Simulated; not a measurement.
Results of a calculation; reference values are marked as such.
Neutral darmstadtium, 110 electrons, occupied as [Rn] 5f14 6d8 7s2 (a chosen configuration; the ground configuration is not known).

Code: a radial shooting solver on a logarithmic mesh with Libxc functionals. Model: scalar-relativistic Kohn-Sham, PBEsol, spin-polarised, spherical densities, point nucleus; open shells are filled with parallel spins first (spin-orbit coupling, left out, can overturn this in heavy ions).

Energy parts (eV):
total: -1218843.19
kinetic: 1614196.60
electron-nucleus: -3251375.38
Hartree: 436052.21
exchange-correlation: -17716.62

Orbitals (lengths in bohr, moments of r in powers of bohr):
orbital  occ.  eigenvalue (eV)       <r^4>
1s up       1        -184176.2   6.835e-08
1s down     1        -184176.2   6.835e-08
2s up       1        -37165.06   8.438e-06
2s down     1        -37165.00   8.438e-06
2p up       3        -28079.18  0.00001010
2p down     3        -28079.13  0.00001010
3s up       1        -9898.439   0.0003009
3s down     1        -9898.413   0.0003009
3p up       3        -7473.334   0.0004424
3p down     3        -7473.308   0.0004424
3d up       5        -5985.279   0.0003553
3d down     5        -5985.235   0.0003553
4s up       1        -2792.126    0.005654
4s down     1        -2792.075    0.005654
4p up       3        -2009.077    0.009149
4p down     3        -2009.029    0.009149
4d up       5        -1442.702     0.01114
4d down     5        -1442.647     0.01114
4f up       7        -908.5402     0.01027
4f down     7        -908.4870     0.01027
5s up       1        -706.8718     0.08321
5s down     1        -706.7530     0.08321
5p up       3        -448.2961      0.1529
5p down     3        -448.1901      0.1528
5d up       5        -244.1392      0.2678
5d down     5        -244.0315      0.2674
5f up       7         -57.1697      0.7556
5f down     7         -56.9518      0.7459
6s up       1        -121.2121       1.552
6s down     1        -120.7542       1.539
6p up       3         -54.4344       4.205
6p down     3         -53.5793       4.166
6d up       5          -7.0783       33.00
6d down     3          -6.0500       36.88
7s up       1          -9.0052       87.96
7s down     1          -8.2320       96.89

The highest occupied level is 6d down at -6.050 eV. Spin moment in Bohr magnetons: 2. Summed over all electrons, <r^2> = 80.31 bohr^2, which gives a Langevin (diamagnetic) susceptibility term of -63.6 x 10^-6 cm^3/mol. The density falls to 0.001 e/bohr^3 at r = 4.44 bohr.

The calculation behind this took 0.57 s (wall time) on one thread of Arm Neoverse N1. The host was shared, so the time is rough.
